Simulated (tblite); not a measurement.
Species: C7H9O (doublet state).
Z-matrix (Å and degrees, GFN2-xTB geometry), rows numbered from 1:
```
C 
C   1  1.2798
C   2  1.5592  1  124.89
C   3  1.5246  2  108.29  1   126.68
C   3  1.4800  2  106.24  1  -112.34
C   5  1.3426  3  127.45  2    96.47
C   6  1.4520  5  126.23  3     2.33
O   7  1.2092  6  124.32  5  -176.08
H   1  1.0625  2  142.38  3     2.63
H   2  1.0815  1  122.85  3   178.66
H   3  1.0899  2  107.92  1     7.69
H   4  1.0884  3  109.89  2  -178.18
H   4  1.0876  3  110.31  2   -58.59
H   4  1.0882  3  110.87  2    61.86
H   5  1.0844  3  114.34  2   -79.98
H   6  1.0823  5  119.37  3  -177.53
H   7  1.1066  6  115.54  5     3.73
```

Computed with GFN2-xTB (tblite): harmonic, unscaled wavenumbers at the GFN2-xTB geometry, gas phase. Errors from tens to a few hundred cm⁻¹ against measured bands are possible. One conformer, not necessarily the lowest. Open shells enter through the occupations alone, without spin polarisation, and single modes of such species can be off by tens of per cent.

Harmonic wavenumbers (cm⁻¹): 29.2, 67.5, 113.1, 168.0, 200.0, 218.7, 291.8, 298.7, 402.8, 415.2, 447.8, 613.1, 663.1, 682.9, 762.6, 840.6, 906.7, 915.4, 921.7, 950.8, 1032.5, 1050.5, 1099.9, 1149.3, 1182.7, 1227.1, 1246.6, 1277.8, 1357.0, 1400.3, 1408.4, 1489.2, 1493.5, 1616.7, 1714.1, 1734.4, 2768.0, 2991.1, 3025.3, 3029.0, 3030.6, 3037.3, 3041.7, 3069.8, 3224.9.

A = 3268, B = 1190, C = 977.2 MHz; mass 109.065 u (most abundant isotopes); point group C1, symmetry number 1; spin multiplicity 2.

**Question.** What is the zero-point energy?

**Answer.** Half the sum of the wavenumbers: 29304 cm⁻¹ = 83.78 kcal/mol.

**Question.** Give the ideal-gas entropy at 200 K and 1 bar in the rigid-rotor, harmonic-oscillator model (classical rotation).

**Answer.** Translation 38.02, rotation 27.64, vibration 18.81, spin (R ln 2) 1.38: S = 85.8 cal/(mol K).

**Question.** And Cp and H(200 K) − H(0)?

**Answer.** Cp = 26.95 cal/(mol K), of which vibrations give 19.00 (their classical limit is 45 R = 89.4); H(200 K) − H(0) = 3.56 kcal/mol without the zero-point energy, 1.97 from vibrations.

**Question.** What must be added to the electronic energy to get the Gibbs energy at 200 K and 1 bar?

**Answer.** ZPE + [H(200 K) − H(0)] − T·S = 83.78 + 3.56 − 17.17 = 70.17 kcal/mol.

**Question.** How do the functions run with temperature in this model?

**Answer.** 
| T (K) | S (cal/(mol K)) | Cp (cal/(mol K)) | H − H(0) (kcal/mol) | G − H(0) (kcal/mol) | ln q(vib) |
| --- | --- | --- | --- | --- | --- |
| 50 | 59.9 | 13.0 | 0.51 | -2.48 | 0.77 |
| 100 | 70.5 | 18.2 | 1.29 | -5.75 | 2.00 |
| 298.15 | 98.2 | 35.5 | 6.62 | -22.65 | 6.90 |
| 373.15 | 106.9 | 41.9 | 9.53 | -30.35 | 8.70 |
| 500 | 120.5 | 51.3 | 15.46 | -44.78 | 11.67 |
| 750 | 144.0 | 64.7 | 30.09 | -77.92 | 17.26 |
| 1000 | 163.9 | 73.5 | 47.43 | -116.48 | 22.44 |

q(vib) and H(0) count from the zero-point level.

**Question.** Which modes carry the vibrational entropy at 200 K?

**Answer.** 29.2 cm⁻¹: 5.09; 67.5 cm⁻¹: 3.44; 113.1 cm⁻¹: 2.45; 168.0 cm⁻¹: 1.73; 200.0 cm⁻¹: 1.43; 218.7 cm⁻¹: 1.28 cal/(mol K); the other 39 give 3.40 together.

Hindered rotation and anharmonicity are outside this model. Other conformers, if any are populated, would add a mixing term that is left out. The structure is chiral; the term R ln 2 for an equal mix with its mirror image is left out.

The GFN2-xTB harmonic vibrations run behind this (17 atoms in its input) took 0.42 s on one thread of Arm Neoverse V2. The host was shared, so the time is rough.
